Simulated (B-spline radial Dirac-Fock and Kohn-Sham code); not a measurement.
## At 5p1/2: cross section and angular parameters

System: neutral astatine, [Xe] 4f14 5d10 6s2 6p5; threshold 148.0 eV (tabulated edge). Calculated with a radial finite-basis atomic code, using Dirac-Hartree-Slater photoionisation with a Latter tail; cross sections with all multipoles, angular parameters from the dipole term and its interference with E2.

For linearly polarised light dσ/dΩ = σ/(4π) [1 + β P₂(cos θ) + (δ + γ cos²θ) sin θ cos φ], with θ from the polarisation vector and φ the angle between the beam and the projection of the electron momentum on the plane normal to the polarisation.

```
hν (eV)  σ (kb)       β       γ       δ
    211     127   1.074   0.627  -0.046
    287    53.1   0.127   0.198   0.014
    300    48.2   0.051   0.130   0.023
    375    33.0  -0.024  -0.054   0.055
    386    31.7  -0.002  -0.057   0.057
    706    17.6   0.904   0.361   0.032
    800    15.6   1.061   0.435   0.024
    806    15.5   1.069   0.438   0.023
   1090    11.3   1.352   0.503   0.007
   1210    10.1   1.424   0.492   0.004
 1253.6    9.71   1.445   0.485   0.002
 1486.9    7.95   1.535   0.434  -0.002
   2000    5.42   1.639   0.293  -0.006
   2650       ?       ?       ?       ?
   2660    3.62   1.695   0.142  -0.007
   3350    2.54   1.716   0.045  -0.008
   3520    2.35   1.718   0.029  -0.008
   5020    1.29   1.715  -0.004  -0.008
   5640    1.05   1.708   0.019  -0.008
   6480   0.811   1.696   0.071  -0.008
 8047.8   0.534   1.670   0.205  -0.007
   9530   0.380   1.644   0.354  -0.004
   9750   0.362   1.641   0.377  -0.004
  15000   0.143   1.556   0.915   0.012
```

**Question.** Give the values at 2650 eV.

**Answer.** σ = 3.64 kb, β = 1.694, γ = 0.144, δ = -0.007.
